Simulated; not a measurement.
Reactions of `CN(C)[Si](O)(O)O`.

Program: an electronic-structure code. Geometries: PBE0-D4/def2-TZVP. ΔE: electronic, gas phase. CCSD(T)/CBS adds triple-zeta CCSD(T) − MP2 to the extrapolated MP2 energy (def2 sets, frozen cores). This one scheme is used for every species, atoms too. No spin–orbit coupling; open shells (•) take unrestricted orbitals. Spin–orbit coupling would lower the free atoms: a little for C, O, Si. Each species was taken in one conformer, which may not be the lowest.

(1) Order these by ΔE at CCSD(T)/CBS, lowest first. (An estimate is asked.)
A. `CN(C)[Si](O)(O)O` → `C[N]C`• + `O[Si](O)O`•
B. `CN(C)[Si](O)(O)O` + `C[NH][AlH][NH2]` → `CN(C)[SiH](O)O` + `C[NH][Al]([NH2])[OH]`
C. `CN(C)[Si](O)(O)O` + `[OH][Al]([F])[Cl]` → `O[Si](O)(O)[O][Al]([F])[Cl]` + `CNC`
D. `CN(C)[Si](O)(O)O` + `C=CO[SiH2]F` → `O[Si](O)(O)O[SiH2]F` + `C=CN(C)C`
E. `CN(C)[Si](O)(O)O` → 2 C• + 9 H• + N• + 3 O• + Si•
F. `CN(C)[Si](O)(O)O` + H₂S → `O[Si](O)(O)S` + `CNC`
G. `CN(C)[Si](O)(O)O` → `OO` + `CN(C)[Si]O`

Largest T1 diagnostic: 0.014, for `O[Si](O)O`•.

## Answers

(1) D (-28.3 kcal/mol), C (-17.7 kcal/mol), B (-3.6 kcal/mol), F (+1.0 kcal/mol), A (+108.1 kcal/mol), G (+168.6 kcal/mol), E (+1530.2 kcal/mol).

Wall-clock times of runs on species here: PBE0-D4/def2-TZVP vibrational analysis (12 runs), 2.9 s to 3.2 min each. They ran on 2 to 4 threads of various AMD EPYC, Arm Neoverse and Intel Xeon processors (where recorded), plus one NVIDIA H100 GPU for 2 of the runs. Some shared hosts and GPUs; development build.
